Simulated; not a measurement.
Reaction (ligand exchange at a B–N bond): `CB[NH][AlH2]` + `NC=[Se]` → `CBNC=[Se]` + `[NH2][AlH2]`

Computed with an electronic-structure code on PBE0-D4/def2-TZVP structures; ΔE is electronic, products minus reactants. CCSD(T)/CBS is the MP2 limit (def2-TZVPP, def2-QZVPP) plus CCSD(T) − MP2 in def2-TZVPP, frozen cores. This one scheme is used for every species. DFT in def2-TZVPP. B3LYP here is the variant with VWN-RPA as its local correlation; programs differ in this. For Se outer-core shells are correlated without core-valence functions, which leaves a few kJ/mol of doubt a bond. Scalar relativity is left out up to krypton. One conformer a species, not always the lowest. Close contacts that the SMILES don't draw, and that count in the energies: H···Al 1.95 Å in `CB[NH][AlH2]`.

```tsv
level	ΔE (kcal/mol)
revPBE-D4	1.2
r2SCAN0-D4	1.7
B3LYP	-0.9
MP2/def2-TZVPP	-1.0
```

Q: What does CCSD(T)/CBS give? (Best estimate.)

A: Computed: -0.8 kcal/mol. The listed levels differ from it by 2.0, 2.5, -0.1, -0.2 kcal/mol.

Largest T1 diagnostic among the species: 0.017.

In def2-TZVPP, CCSD(T) changes the Hartree–Fock value by +1.9 kcal/mol (the triples alone add +0.3 kcal/mol) and MP2 changes it by +1.8 kcal/mol. Leaving LDA and LC-ωPBE aside and taking each functional with its dispersion term where it has one, the values, not all of them listed here, spread over 3.2 kcal/mol, from BLYP-D4 to r2SCAN-D4. LDA lies +1.6 kcal/mol from PBE without D4. At CCSD(T), def2-SVP lies +1.8 kcal/mol from the extrapolated value and def2-TZVPP −0.2 kcal/mol.

CCSD(T)/CBS has its own doubt, a few kJ/mol and more with outer-core shells, so smaller differences from it don't rank the levels.

Wall times of runs on species here (6 to 11 atoms): BLYP-D4/def2-TZVPP single point (4 runs), 1.6 to 6 s each; LC-wPBE/def2-TZVPP single point (4 runs), 1.9 to 13 s each; PBE0-D4/def2-TZVP relaxation (4 runs), 10 to 37 s each; CCSD(T)/def2-TZVPP single point (4 runs), 8 s to 6.8 min each. They ran on 2 to 4 threads of Arm Neoverse V1 or Arm Neoverse V2 (where recorded). Some hosts were shared with other jobs. The program was a development build.
